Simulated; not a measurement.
Reactions of `[SiH3][SiH]1OC[SiH2]1`.

Gas-phase electronic energies from the program, PBE0-D4/def2-TZVP geometries. CCSD(T)/CBS adds triple-zeta CCSD(T) − MP2 to the extrapolated MP2 energy (def2 sets, frozen cores). This one scheme is used for every species, atoms too. Functionals use def2-TZVPP. B3LYP here is the variant with VWN-RPA as its local correlation; programs differ in this. No spin–orbit coupling; open shells (•) take unrestricted orbitals. Spin–orbit coupling would lower the free atoms: a little for C, O, Si. One conformer a species, not always the lowest.

| reaction | r2SCAN-D4 (kJ/mol) | B3LYP-D4 (kJ/mol) | ωB97X-V (kJ/mol) | MP2/CBS(def2) (kJ/mol) |
| --- | --- | --- | --- | --- |
| `[SiH3][SiH]1OC[SiH2]1` + `O=CO[SiH2]F` → `O=C([SiH3])O[SiH2]F` + `C1O[SiH2][SiH2]1` | 20 | 17 | 16 | 12 |
| `[SiH3][SiH]1OC[SiH2]1` → `C1O[SiH2][SiH2]1` + `[SiH2]` | 263 | 237 | 249 | 253 |
| `[SiH3][SiH]1OC[SiH2]1` → C• + 8 H• + O• + 3 Si• | 4291 | 4274 | 4324 | 4304 |
| `[SiH3][SiH]1OC[SiH2]1` → `C[SiH]1[SiH2]O[SiH2]1` | -219 | -212 | -212 | -232 |
| `[SiH3][SiH]1OC[SiH2]1` + `CB(N)O` → `CB(N)O[SiH3]` + `C1O[SiH2][SiH2]1` | -80 | -87 | -86 | -94 |
| `[SiH3][SiH]1OC[SiH2]1` + `OC(O)O` → `OC(O)O[SiH3]` + `C1O[SiH2][SiH2]1` | -76 | -81 | -82 | -90 |
| `[SiH3][SiH]1OC[SiH2]1` + `N=C=CF` → `N=C=C(F)[SiH3]` + `C1O[SiH2][SiH2]1` | -8 | -9 | -10 | -18 |
| `[SiH3][SiH]1OC[SiH2]1` + H₂ → `C1O[SiH2][SiH2]1` + SiH₄ | -11 | -17 | -21 | -17 |
| `[SiH3][SiH]1OC[SiH2]1` + `O[Si](O)(O)F` → `O[Si](O)(F)O[SiH3]` + `C1O[SiH2][SiH2]1` | -94 | -102 | -100 | -108 |

(1) Give the CCSD(T)/CBS values in the same order. (Estimate.)

Largest T1 diagnostic: 0.015, for `O=C([SiH3])O[SiH2]F`.

Results:

(1) The program gave: 15, 238, 4289, -220, -88, -83, -10, -18, -102 kJ/mol.

Wall times of runs on species here (2 to 13 atoms): PBE0-D4/def2-TZVPP single point (16 runs), 0.05 to 7 s each on 2 to 4 threads; CCSD(T)/def2-TZVPP single point (16 runs), 0.1 s to 6.6 min each on 2 to 4 threads, plus one NVIDIA H100 GPU for one of the runs. They ran on various AMD EPYC, Arm Neoverse and Intel Xeon processors (where recorded). Some hosts and some GPUs were shared, so the times are rough. The program was a development build.
